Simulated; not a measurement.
Values are calculated unless marked as measured or tabulated.
Ionisation ladder of zinc, from Zn22+ to Zn29+. Each ion is in the ground configuration listed by NIST, and IE = E(next ion) - E(this ion), with E = 0 for the bare nucleus. Level of theory: non-relativistic Kohn-Sham, LDA (Slater exchange, Perdew-Wang correlation), spin-unpolarised, spherical densities, point nucleus (a radial shooting solver on a logarithmic mesh with Libxc functionals).

species  configuration  E (hartree)  IE, Delta-SCF (eV)  -e(HOMO) (eV)  HOMO  <r> HOMO (bohr)  IE, NIST (eV)       kind  error (eV)
Zn22+     [He] 2s2 2p4  -1409.74113              2084.4         2024.1    2p            0.189           2085  semi-emp.        -0.6
Zn23+     [He] 2s2 2p3  -1333.13937              2206.6         2145.2    2p            0.186           2214  semi-emp.        -7.4
Zn24+     [He] 2s2 2p2  -1252.04962              2330.5         2268.3    2p            0.184           2358  semi-emp.       -27.5
Zn25+     [He] 2s2 2p1  -1166.40614              2455.6         2392.9    2p            0.181           2492  semi-emp.       -35.9
Zn26+         [He] 2s2  -1076.16576              2633.0         2580.8    2s            0.211           2670  semi-emp.       -36.9
Zn27+         [He] 2s1   -979.40370              2732.2         2684.6    2s            0.209         2782.0     theory       -49.8
Zn28+             [He]   -878.99765             11751.4        11528.4    1s           0.0507        11864.9     theory      -113.5
Zn29+              1s1   -447.14010             12167.3        11971.1    1s           0.0502        12388.9     theory      -221.6

Reference values: NIST Atomic Spectra Database (exp. = measured, semi-emp. = semi-empirical, theory = theoretical value adopted there). Errors are taken from the NIST values before rounding. The ionisation energy per charge of the ion left behind rises most, in proportion, at Zn28+ ([He]), from 97.578 to 405.22 eV. Against the entries that are not theoretical the mean signed error is -0.9 % and the largest -1.4 %. Relativity is left out here; it binds the outer s electron of Zn29+ more strongly by about 150 eV or 1.2 % (one-electron estimate). Spin polarisation and multiplet splitting are left out, so open shells lie too high by an amount that depends on their filling.

Beside tabulated values, note that spin-unpolarised runs miss the spin-polarisation part of the exchange energy of open shells.

Cost: 8 timed runs behind this needed 0.02 to 0.03 s of wall time each (median 0.03 s), on one thread (processor not recorded).
